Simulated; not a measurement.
Q: Mt I, 109 electrons, occupied as [Rn] 5f14 6d7 7s2 (a chosen configuration; the ground configuration is not known). All-electron calculation, Dirac Kohn-Sham, PBE, spin-unpolarised, spherical densities, finite nucleus; open shells fill j = l - 1/2 first; Fermi nuclear charge, rms radius 6.02 fm (estimated from 0.836 A^(1/3) + 0.57 fm). Program: a radial shooting solver on a logarithmic mesh with Libxc functionals. Some entries of the table are withheld. Estimate them.

| orbital | occ. | eigenvalue (Ry) | <r> (bohr) | <1/r> (bohr^-1) |
|---|---|---|---|---|
| 1s1/2 | 2 | -13066.68 | 0.01035 | 173.6 |
| 2s1/2 | 2 | -2619.190 | 0.04245 | 46.05 |
| 2p1/2 | 2 | -2549.091 | 0.03319 | 46.52 |
| 2p3/2 | 4 | -1865.853 | 0.04605 | 27.83 |
| 3s1/2 | 2 | -695.7696 | 0.1121 | 16.25 |
| 3p1/2 | 2 | -661.6276 | 0.1038 | 16.27 |
| 3p3/2 | 4 | -497.5071 | 0.1267 | 11.30 |
| 3d3/2 | 4 | -443.7975 | 0.1082 | 11.20 |
| 3d5/2 | 6 | -414.7812 | 0.1145 | 10.41 |
| 4s1/2 | 2 | -195.1007 | 0.2407 | 6.933 |
| 4p1/2 | 2 | -178.5335 | 0.2364 | 6.852 |
| 4p3/2 | 4 | -132.3117 | 0.2786 | 5.158 |
| 4d3/2 | 4 | -106.4182 | 0.2703 | 4.990 |
| 4d5/2 | 6 | -98.73470 | 0.2818 | 4.710 |
| 4f5/2 | 6 | (1) | 0.2615 | (2) |
| 4f7/2 | 8 | (3) | 0.2669 | (4) |
| 5s1/2 | 2 | -48.75874 | 0.4794 | (5) |
| 5p1/2 | 2 | -41.48178 | 0.4885 | 3.086 |
| 5p3/2 | 4 | -28.57636 | 0.5731 | 2.429 |
| 5d3/2 | 4 | -17.95368 | 0.6109 | 2.221 |
| 5d5/2 | 6 | -16.09836 | 0.6372 | 2.106 |
| 6s1/2 | 2 | -8.12403 | 1.003 | 1.386 |
| 6p1/2 | 2 | -5.63647 | 1.082 | 1.270 |
| 5f5/2 | 6 | -3.78392 | 0.7681 | 1.700 |
| 5f7/2 | 8 | -3.42299 | 0.7877 | 1.654 |
| 6p3/2 | 4 | -3.18488 | 1.330 | 0.9829 |
| 7s1/2 | 2 | -0.58733 | 2.709 | 0.4716 |
| 6d3/2 | 4 | -0.51788 | 1.899 | 0.6872 |
| 6d5/2 | 3 | -0.35815 | 2.090 | 0.6254 |

A: 
(1) 4f5/2 eigenvalue (Ry): -64.69259
(2) 4f5/2 <1/r> (bohr^-1): 4.492
(3) 4f7/2 eigenvalue (Ry): -62.45903
(4) 4f7/2 <1/r> (bohr^-1): 4.388
(5) 5s1/2 <1/r> (bohr^-1): 3.190

The run behind this needed 0.22 s on one thread (processor not recorded).
